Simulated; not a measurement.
closo-1,5-C2B3 (C2H5B3), 10 atoms. Hardware: 2 threads of Arm Neoverse N1 on a shared host.

Correlated methods freeze 5 core orbitals.

(1) How many basis functions does each of these runs have, and roughly what does it cost? PBE0-D4/def2-SVP, charge -1 doublet at the geometry of the charge 0 singlet, energy with a search over starts; r2SCAN-D4/def2-TZVP, charge 0 singlet, energy, from earlier orbitals; PBE-D4/def2-TZVPD, charge -1 doublet at the geometry of the charge 0 singlet, energy, from earlier orbitals; PBE0-D4/def2-TZVPD, charge 0 singlet, energy, from earlier orbitals; RPA@PBE/def2-TZVP, charge 0 singlet, energy, from earlier orbitals; BHLYP-D4/def2-TZVP, charge 0 singlet, energy, from earlier orbitals; ωB97M-V/def2-TZVP, charge 0 singlet, energy, from earlier orbitals; MP2/def2-TZVP, charge 0 singlet, energy, from earlier orbitals; r2SCAN-D4/def2-TZVPD, charge 0 singlet, energy, from earlier orbitals; B3LYP-D4/def2-TZVP, charge 0 singlet, energy, from earlier orbitals; PBE-D4/def2-TZVP, charge 0 singlet, energy and forces, from earlier orbitals; PBE0-D4/def2-SVP, charge 0 singlet, energy with a search over starts.

Answers

(1) Other jobs shared the machine, so times can vary by a factor of up to 3. A dash marks memory too small to be measured apart from the calling script's.

| run | functions | fitting or Cholesky vectors | wall time | peak host memory (GiB) |
| --- | --- | --- | --- | --- |
| PBE0-D4/def2-SVP, charge 0 singlet, energy with a search over starts | 95 | 1068 | 2.7 s | – |
| MP2/def2-TZVP, charge 0 singlet, energy, from earlier orbitals | 185 | 1228 | 4.1 s | – |
| PBE-D4/def2-TZVP, charge 0 singlet, energy and forces, from earlier orbitals | 185 | 1087 | 4.5 s | – |
| BHLYP-D4/def2-TZVP, charge 0 singlet, energy, from earlier orbitals | 185 | 1289 | 4.7 s | – |
| B3LYP-D4/def2-TZVP, charge 0 singlet, energy, from earlier orbitals | 185 | 1087 | 4.7 s | – |
| r2SCAN-D4/def2-TZVP, charge 0 singlet, energy, from earlier orbitals | 185 | 1087 | 7.5 s | – |
| PBE0-D4/def2-TZVPD, charge 0 singlet, energy, from earlier orbitals | 230 | 1098 | 7.5 s | – |
| RPA@PBE/def2-TZVP, charge 0 singlet, energy, from earlier orbitals | 185 | 1228 | 8.5 s | – |
| r2SCAN-D4/def2-TZVPD, charge 0 singlet, energy, from earlier orbitals | 230 | 1098 | 12 s | – |
| ωB97M-V/def2-TZVP, charge 0 singlet, energy, from earlier orbitals | 185 | 1087 | 15 s | – |
| PBE0-D4/def2-SVP, charge -1 doublet at the geometry of the charge 0 singlet, energy with a search over starts | 95 | 1068 | 30 s | – |
| PBE-D4/def2-TZVPD, charge -1 doublet at the geometry of the charge 0 singlet, energy, from earlier orbitals | 230 | 1559 | 64 s | 0.75 |
